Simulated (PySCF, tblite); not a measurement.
Isomers of C5H10Cl2Si, one GFN2-xTB conformer each. Single-point energies are computed at PBE0/pcSseg-1 (PySCF, gas phase, no added dispersion term), electronic only.

```tsv
SMILES	GFN2-xTB relative energy (kcal/mol)
C[C@@H]1[SiH2]C[C@@H]1C(Cl)Cl	0.0
C[C@@H](Cl)[C@H](Cl)[C@H]1C[SiH2]1	11.8
C=C[SiH2][C@](C)(Cl)CCl	11.5
C=CCC[SiH2]C(Cl)Cl	16.0
ClC[SiH2]CC1(Cl)CC1	4.5
```

Conformers: `[CH3:1][C@@H:2]1[SiH2:3][CH2:4][C@@H:5]1[CH:6]([Cl:7])[Cl:8]` with C4–C5–C6–Cl7 71°, C1–C2–Si3–C4 -138°, C2–Si3–C4–C5 13°, Si3–C4–C5–C6 105°, C1–C2–C5–C4 144°; `[CH3:1][C@@H:2]([Cl:3])[C@H:4]([Cl:5])[C@H:6]1[CH2:7][SiH2:8]1` with C1–C2–C4–Cl5 69°, C2–C4–C6–C7 -163°; `[CH2:1]=[CH:2][SiH2:3][C@:4]([CH3:5])([Cl:6])[CH2:7][Cl:8]` with C1–C2–Si3–C4 108°, C2–Si3–C4–C5 -172°, Si3–C4–C7–Cl8 -56°; `[CH2:1]=[CH:2][CH2:3][CH2:4][SiH2:5][CH:6]([Cl:7])[Cl:8]` with C1–C2–C3–C4 -119°, C2–C3–C4–Si5 180°, C3–C4–Si5–C6 180°, C4–Si5–C6–Cl7 60°; `[Cl:1][CH2:2][SiH2:3][CH2:4][C:5]1([Cl:6])[CH2:7][CH2:8]1` with Cl1–C2–Si3–C4 -63°, C2–Si3–C4–C5 -49°, Si3–C4–C5–Cl6 -55°.

Question: What does PBE0/pcSseg-1 give for the same structures?

Answer: 
| SMILES | PBE0/pcSseg-1 E (Eh) | PBE0/pcSseg-1 (kcal/mol) | GFN2-xTB (kcal/mol) | point group |
| --- | --- | --- | --- | --- |
| C=C[SiH2][C@](C)(Cl)CCl | -1405.68452 | 0.0 | 11.5 | C1 |
| ClC[SiH2]CC1(Cl)CC1 | -1405.68294 | 1.0 | 4.5 | C1 |
| C[C@@H]1[SiH2]C[C@@H]1C(Cl)Cl | -1405.68134 | 2.0 | 0.0 | C1 |
| C=CCC[SiH2]C(Cl)Cl | -1405.67654 | 5.0 | 16.0 | C1 |
| C[C@@H](Cl)[C@H](Cl)[C@H]1C[SiH2]1 | -1405.67341 | 7.0 | 11.8 | C1 |

GFN2-xTB puts C[C@@H]1[SiH2]C[C@@H]1C(Cl)Cl lowest instead; measured from each level's own lowest isomer, the values differ by up to 11.5 kcal/mol (C=C[SiH2][C@](C)(Cl)CCl: 11.5 against 0.0). As drawn, the lowest has a C=C bond outside aromatic rings, which the highest lacks; the highest has a three-membered ring, which the lowest lacks. Neighbours under 2.5 kcal/mol apart (C=C[SiH2][C@](C)(Cl)CCl and ClC[SiH2]CC1(Cl)CC1; ClC[SiH2]CC1(Cl)CC1 and C[C@@H]1[SiH2]C[C@@H]1C(Cl)Cl; C=CCC[SiH2]C(Cl)Cl and C[C@@H](Cl)[C@H](Cl)[C@H]1C[SiH2]1) can change places with a better method, another conformer or zero-point energy.

Question: Which frontier levels, dipoles and rotational constants go with these structures?

Answer: 
```tsv
SMILES	HOMO (eV, PBE0/pcSseg-1)	LUMO (eV)	dipole (D)	A, B, C (MHz)
C=C[SiH2][C@](C)(Cl)CCl	-7.88	-0.58	0.38	1270, 1039, 740.7
ClC[SiH2]CC1(Cl)CC1	-7.73	0.40	0.66	1724, 779.7, 655.6
C[C@@H]1[SiH2]C[C@@H]1C(Cl)Cl	-7.85	0.01	2.14	1790, 855.8, 815.0
C=CCC[SiH2]C(Cl)Cl	-7.60	-0.27	1.84	1883, 493.7, 466.0
C[C@@H](Cl)[C@H](Cl)[C@H]1C[SiH2]1	-7.02	-0.09	1.13	1193, 1109, 659.1
```

Question: What happens when harmonic zero-point energies from GFN2-xTB frequencies are added?

Answer: 
```
                            SMILES  ZPE (kcal/mol)  electronic (kcal/mol)  with ZPE (kcal/mol)
           C=C[SiH2][C@](C)(Cl)CCl            82.6                    0.0                  0.0
               ClC[SiH2]CC1(Cl)CC1            83.6                    1.0                  2.1
     C[C@@H]1[SiH2]C[C@@H]1C(Cl)Cl            84.7                    2.0                  4.1
                C=CCC[SiH2]C(Cl)Cl            82.6                    5.0                  5.0
C[C@@H](Cl)[C@H](Cl)[C@H]1C[SiH2]1            84.0                    7.0                  8.4
```

The zero-point energies span 2.1 kcal/mol. The order is unchanged.

Wall-clock times with 18 atoms in the input: PBE0/pcSseg-1 NMR shielding in PySCF (5 runs), 36 s to 2.1 min each. They ran on one thread of various Arm Neoverse and Intel Xeon processors. The times give a sense of scale. The hosts were shared, so the times are rough.
